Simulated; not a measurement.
Cf, 98 electrons, occupied as [Rn] 5f(5/2: 6, 7/2: 4) 7s1 7p(1/2: 1, 3/2: 0) (not the ground configuration).

Method: Dirac Kohn-Sham, relativistic LDA (MacDonald-Vosko exchange, VWN5 correlation), spin-unpolarised, spherical densities, finite nucleus; Fermi nuclear charge, rms radius 5.84 fm (estimated from 0.836 A^(1/3) + 0.57 fm); computed with a radial shooting solver on a logarithmic mesh with Libxc functionals.

Energy parts (Ry):
total: -65947.3620
kinetic: 83259.8358
electron-nucleus: -172743.2018
Hartree: 24408.6107
exchange-correlation: -872.6067

Orbitals (lengths in bohr, moments of r in powers of bohr):
orbital,occ.,eigenvalue (Ry),<r>
1s1/2,2,-9849.072,0.01247
2s1/2,2,-1886.615,0.05143
2p1/2,2,-1826.135,0.04124
2p3/2,4,-1445.643,0.05225
3s1/2,2,-486.1127,0.1342
3p1/2,2,-457.9263,0.1255
3p3/2,4,-368.6769,0.1452
3d3/2,4,-324.1128,0.1246
3d5/2,6,-306.5722,0.1303
4s1/2,2,-128.2432,0.2898
4p1/2,2,-115.1622,0.2868
4p3/2,4,-91.12054,0.3249
4d3/2,4,-70.33423,0.3188
4d5/2,6,-65.99026,0.3298
4f5/2,6,-38.45784,0.3133
4f7/2,8,-37.26169,0.3186
5s1/2,2,-29.24896,0.5915
5p1/2,2,-23.88984,0.6101
5p3/2,4,-17.73748,0.6908
5d3/2,4,-9.86376,0.7588
5d5/2,6,-8.94443,0.7869
5f5/2,6,-0.46045,1.179
5f7/2,4,-0.34177,1.232
6s1/2,2,-4.17259,1.311
6p1/2,2,-2.59725,1.465
6p3/2,4,-1.65838,1.746
7s1/2,1,-0.36068,3.822
7p1/2,1,-0.14785,5.161
7p3/2,0,-0.09829,6.211

The highest occupied level is 7p1/2 at -2.012 eV. The density falls to 0.001 e/bohr^3 at r = 5.22 bohr. The electron density at the nucleus is 1.008e+07 e/bohr^3.

The run behind this took 0.61 s of wall time on one thread (processor not recorded).
